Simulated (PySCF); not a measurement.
Someone meant to run B3LYP/6-31G, IEF-PCM(water) (PySCF) on C4H11B (SMILES CCB(C)C), singlet, at a GFN2-xTB geometry.

Here is a job for PySCF.
```python
from pyscf import gto, scf, dft, solvent

mol = gto.M(
    atom='''
B     0.22984592    0.25899083    0.43958550
C     0.11608712   -1.07803144    1.26645339
H     0.60691449   -1.90163986    0.74987599
H    -0.92713307   -1.37627262    1.36616552
H     0.53647445   -1.01739806    2.26741404
C     0.86605788    1.53977532    1.10792803
H     1.90171692    1.34488984    1.38564142
H     0.35572384    1.78831630    2.03771704
H     0.85737876    2.42607652    0.47778857
C    -0.28713302    0.34940450   -1.05358320
C    -0.85522250   -0.92334043   -1.68229623
H     0.52680534    0.71709366   -1.68714925
H    -1.05135849    1.13248352   -1.10491062
H    -1.70513314   -1.28821078   -1.11028757
H    -0.10194930   -1.70747384   -1.70821140
H    -1.18740626   -0.73966672   -2.70298311
''',
    basis='6-31g',
    verbose=4,
)

mf = dft.RKS(mol)
mf.xc = 'b3lyp'
mf = mf.PCM()
mf.with_solvent.method = 'IEF-PCM'
mf.with_solvent.eps = 'water'
mf.kernel()
```

What the program printed (banner, timings and long lists left out):

```
level_shift factor = 0
DIIS = <class 'pyscf.scf.diis.CDIIS'>
diis_start_cycle = 1
diis_space = 8
diis_damp = 0
SCF conv_tol = 1e-09
SCF conv_tol_grad = None
SCF max_cycles = 50
direct_scf = True
direct_scf_tol = 1e-13
XC library pyscf.dft.libxc version 7.1.2
    S. Lehtola, C. Steigemann, M. J. T. Oliveira, and M. A. L. Marques,  SoftwareX 7, 1–5 (2018)
XC functionals = b3lyp
    P. J. Stephens, F. J. Devlin, C. F. Chabalowski, and M. J. Frisch,  J. Phys. Chem. 98, 11623 (1994)
radial grids:
    Treutler-Ahlrichs [JCP 102, 346 (1995); DOI:10.1063/1.469408] (M4) radial grids

becke partition: Becke, JCP 88, 2547 (1988); DOI:10.1063/1.454033
pruning grids: <function nwchem_prune>
grids dens level: 3
symmetrized grids: False
atomic radii adjust function: <function treutler_atomic_radii_adjust>
small_rho_cutoff = 0
******** <class 'pyscf.solvent.pcm.PCM'> (In testing) ********

WARN: PCM is an experimental feature. It is still in testing.
Features and APIs may be changed in the future.

lebedev_order = 29 (302 grids per sphere)
eps = water
frozen = False
Set gradient conv threshold to 3.16228e-05
Initial guess from minao.
tot grids = 178408
Traceback (most recent call last):
  File "input.py", line 31, in <module>
  File "<string>", line 2, in kernel
  File "site-packages/pyscf/scf/hf.py", line 2099, in scf
  File "site-packages/pyscf/scf/hf.py", line 132, in kernel
  File "site-packages/pyscf/solvent/_attach_solvent.py", line 88, in get_veff
  File "site-packages/pyscf/solvent/ddcosmo.py", line 764, in kernel
  File "site-packages/pyscf/solvent/pcm.py", line 470, in _get_vind
  File "site-packages/pyscf/solvent/pcm.py", line 433, in build
TypeError: unsupported operand type(s) for -: 'str' and 'float'
```

Problem. What went wrong, and how is it mended?

Solution. Eps was given the solvent's name. The program stops before any SCF cycle: `TypeError: unsupported operand type(s) for -: 'str' and 'float'`. Mend: 78.3553.
```diff
 mf.with_solvent.method = 'IEF-PCM'
-mf.with_solvent.eps = 'water'
+mf.with_solvent.eps = 78.3553
 mf.kernel()
```
The mended run converges to -183.88219 Eh.
